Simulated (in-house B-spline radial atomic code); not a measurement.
**Bk⁺: [Rn] 5f9 7s1**

Method: Dirac-Hartree-Fock, average of configuration, Fermi nucleus of rms radius 5.81532 fm. Calculated with a radial B-spline atomic code at the basis-set limit.

Effective charges: Z_r = [3n² - l(l+1)]/(2<r>) from the radius, Z_e = n√(-2ε) from the energy, and Slater's rules. Values are occupation-weighted means over j. An effective charge above Z reflects the relativistic contraction of the inner shells.

```json
{"shell": "1s", "electrons": "2", "ε (eV)": "-132560", "<r> (bohr)": "0.0126", "Z_r": "119.03", "Z_e": "98.71", "Slater": "96.70"}
{"shell": "2s", "electrons": "2", "ε (eV)": "-25472", "<r> (bohr)": "0.05201", "Z_r": "115.37", "Z_e": "86.54", "Slater": "92.85"}
{"shell": "2p", "electrons": "6", "ε (eV)": "-21249", "<r> (bohr)": "0.0491", "Z_r": "101.84", "Z_e": "79.04", "Slater": "92.85"}
{"shell": "3s", "electrons": "2", "ε (eV)": "-6632.4", "<r> (bohr)": "0.1356", "Z_r": "99.52", "Z_e": "66.24", "Slater": "85.75"}
{"shell": "3p", "electrons": "6", "ε (eV)": "-5440.9", "<r> (bohr)": "0.1401", "Z_r": "89.22", "Z_e": "59.99", "Slater": "85.75"}
{"shell": "3d", "electrons": "10", "ε (eV)": "-4279.9", "<r> (bohr)": "0.1296", "Z_r": "81.03", "Z_e": "53.21", "Slater": "75.85"}
{"shell": "4s", "electrons": "2", "ε (eV)": "-1793.2", "<r> (bohr)": "0.2934", "Z_r": "81.79", "Z_e": "45.92", "Slater": "69.25"}
{"shell": "4p", "electrons": "6", "ε (eV)": "-1393.3", "<r> (bohr)": "0.3154", "Z_r": "72.93", "Z_e": "40.48", "Slater": "69.25"}
{"shell": "4d", "electrons": "10", "ε (eV)": "-956.17", "<r> (bohr)": "0.3289", "Z_r": "63.84", "Z_e": "33.53", "Slater": "57.85"}
{"shell": "4f", "electrons": "14", "ε (eV)": "-533.96", "<r> (bohr)": "0.3214", "Z_r": "56.01", "Z_e": "25.06", "Slater": "46.45"}
{"shell": "5s", "electrons": "2", "ε (eV)": "-427.17", "<r> (bohr)": "0.606", "Z_r": "61.88", "Z_e": "28.02", "Slater": "39.35"}
{"shell": "5p", "electrons": "6", "ε (eV)": "-296.35", "<r> (bohr)": "0.6782", "Z_r": "53.82", "Z_e": "23.34", "Slater": "39.35"}
{"shell": "5d", "electrons": "10", "ε (eV)": "-145.92", "<r> (bohr)": "0.7951", "Z_r": "43.39", "Z_e": "16.37", "Slater": "25.85"}
{"shell": "6s", "electrons": "2", "ε (eV)": "-71.648", "<r> (bohr)": "1.355", "Z_r": "39.86", "Z_e": "13.77", "Slater": "11.60"}
{"shell": "6p", "electrons": "6", "ε (eV)": "-37.603", "<r> (bohr)": "1.675", "Z_r": "31.65", "Z_e": "9.97", "Slater": "11.60"}
{"shell": "5f", "electrons": "9", "ε (eV)": "-16.463", "<r> (bohr)": "1.212", "Z_r": "26.00", "Z_e": "5.50", "Slater": "16.20"}
{"shell": "7s", "electrons": "1", "ε (eV)": "-11.175", "<r> (bohr)": "3.847", "Z_r": "19.11", "Z_e": "6.34", "Slater": "3.20"}
```

The least bound orbital is 7s1/2 at -11.18 eV, and it is also the most diffuse (<r> = 3.847 bohr).

Spin-orbit splittings of the orbital energies (j = l + 1/2 above j = l - 1/2 when positive): 2p 5002 eV, 3p 1179 eV, 3d 230.1 eV, 4p 319.4 eV, 4d 57.97 eV, 4f 15.58 eV, 5p 79.65 eV, 5d 12.24 eV, 6p 13.46 eV, 5f 1.535 eV.

For the 1s electron the small component carries 14.4 % of the norm, the zero-frequency Breit interaction raises the level by 616.2 eV, self-energy by 435.9 eV, and vacuum polarisation lowers it by 117.9 eV.

The density falls to 0.001 bohr⁻³ at 4.514 bohr; Σ<r²> = 71.466 bohr² gives, by the non-relativistic formula and without the paramagnetism of open shells, a Langevin diamagnetic susceptibility of -56.6×10⁻⁶ cm³/mol.

Timing: a run of the calculation behind this took 2 s on one thread (processor not recorded).
